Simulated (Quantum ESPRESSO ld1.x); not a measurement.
The numbers below are computed, except where a source is named.
Fr, configuration [Rn] 7s1.

Level of theory: scalar-relativistic Kohn-Sham, LDA (Slater exchange, Perdew-Wang correlation), spin-polarised, spherical densities, point nucleus; open shells are filled with parallel spins first (ld1.x of Quantum ESPRESSO 7.5).

Energy parts (hartree):
total: -24246.099
kinetic: 27931.058
electron-nucleus: -60936.510
Hartree: 9174.806
exchange-correlation: -415.454

Orbitals (lengths in bohr, moments of r in powers of bohr; r(90%) holds 90 % of the orbital's charge):
orbital	occ.	eigenvalue (hartree)	<r^4>	<r>	r(90%)	<1/r>
1s up	1	-3724.29	2.621e-07	0.01480	0.0273	111.5
1s down	1	-3724.29	2.621e-07	0.01480	0.0273	111.5
2s up	1	-681.356	0.00003688	0.06221	0.0970	26.23
2s down	1	-681.356	0.00003688	0.06221	0.0970	26.23
2p up	3	-575.923	0.00003197	0.05720	0.0935	22.50
2p down	3	-575.923	0.00003197	0.05720	0.0935	22.50
3s up	1	-168.056	0.001311	0.1605	0.236	9.701
3s down	1	-168.056	0.001311	0.1605	0.236	9.701
3p up	3	-138.359	0.001508	0.1636	0.245	8.635
3p down	3	-138.359	0.001508	0.1636	0.245	8.635
3d up	5	-110.390	0.001159	0.1484	0.230	8.063
3d down	5	-110.390	0.001159	0.1484	0.230	8.063
4s up	1	-40.6264	0.02750	0.3503	0.501	4.211
4s down	1	-40.6263	0.02750	0.3503	0.501	4.211
4p up	3	-30.9090	0.03751	0.3754	0.543	3.746
4p down	3	-30.9089	0.03751	0.3754	0.543	3.746
4d up	5	-20.3998	0.04849	0.3916	0.581	3.380
4d down	5	-20.3997	0.04849	0.3916	0.581	3.380
4f up	7	-8.98334	0.06426	0.3972	0.622	3.019
4f down	7	-8.98320	0.06426	0.3972	0.622	3.019
5s up	1	-8.15415	0.5578	0.7491	1.06	1.846
5s down	1	-8.15389	0.5578	0.7491	1.06	1.846
5p up	3	-5.27450	0.9443	0.8474	1.21	1.591
5p down	3	-5.27416	0.9442	0.8473	1.21	1.591
5d up	5	-2.11917	2.350	1.035	1.52	1.272
5d down	5	-2.11864	2.349	1.035	1.52	1.272
6s up	1	-1.05363	17.81	1.758	2.52	0.7403
6s down	1	-1.05259	17.69	1.757	2.52	0.7407
6p up	3	-0.45347	54.44	2.267	3.34	0.5658
6p down	3	-0.45040	52.46	2.253	3.31	0.5687
7s up	1	-0.09175	1627	5.330	7.86	0.2327
7s down	0	-0.07493	1885	5.448	8.16	0.2297

The highest occupied level is 7s up at -2.497 eV. The density falls to 0.001 e/bohr^3 at r = 4.93 bohr. For comparison, the ionisation energy in NIST's Atomic Spectra Database is 4.073 eV (measured). In exact Kohn-Sham theory the highest level is minus the ionisation energy, but local and semilocal functionals leave it too shallow, through self-interaction and a potential that decays too fast; potentials with the right tail come closer.

Beside tabulated values, note that scalar-relativistic runs lack spin-orbit coupling.

Run time: the calculation behind this took 1.9 s (wall time) on one thread (processor not recorded).
